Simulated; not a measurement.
Values are calculated unless marked as measured or tabulated.
Charge is removed step by step from the 6d (averaged over the sub-levels emptied) level of Bh, starting from [Rn] 5f14 6d5 7s2. Code: a radial shooting solver on a logarithmic mesh with Libxc functionals. Model: Dirac Kohn-Sham, BLYP, spin-unpolarised, spherical densities, finite nucleus; open shells are shared between the two j in proportion to 2j + 1; Fermi nuclear charge, rms radius 5.97 fm (estimated from 0.836 A^(1/3) + 0.57 fm).

removed (e) = 0: E - E(0) (eV) 0.000; eigenvalue (eV) -4.377; E minus straight line (eV) 0.000
removed (e) = 0.125: E - E(0) (eV) 0.608; eigenvalue (eV) -5.351; E minus straight line (eV) -0.456
removed (e) = 0.25: E - E(0) (eV) 1.339; eigenvalue (eV) -6.355; E minus straight line (eV) -0.788
removed (e) = 0.375: E - E(0) (eV) 2.198; eigenvalue (eV) -7.386; E minus straight line (eV) -0.993
removed (e) = 0.5: E - E(0) (eV) 3.187; eigenvalue (eV) -8.442; E minus straight line (eV) -1.067
removed (e) = 0.625: E - E(0) (eV) 4.309; eigenvalue (eV) -9.523; E minus straight line (eV) -1.008
removed (e) = 0.75: E - E(0) (eV) 5.568; eigenvalue (eV) -10.626; E minus straight line (eV) -0.812
removed (e) = 0.875: E - E(0) (eV) 6.967; eigenvalue (eV) -11.751; E minus straight line (eV) -0.477
removed (e) = 1: E - E(0) (eV) 8.507; eigenvalue (eV) -12.898; E minus straight line (eV) 0.000

Removing the whole electron costs 8.507 eV by Delta-SCF, against 4.377 eV from minus the eigenvalue at the starting occupation. Slater's transition state (half an electron removed) gives 8.442 eV. Integrating minus the eigenvalue over the occupation (Janak's theorem) gives 8.507 eV. The mean slope of the eigenvalue, de/dn, is 8.52 eV per electron. Ionisation energy of Bh in the NIST Atomic Spectra Database: 7.7 eV (semi-empirical).

Beside tabulated values, note that spin-unpolarised runs miss the spin-polarisation part of the exchange energy of open shells.

Timing: 9 timed runs behind this took 0.18 to 0.25 s of wall time each (median 0.21 s), on one thread (processor not recorded).
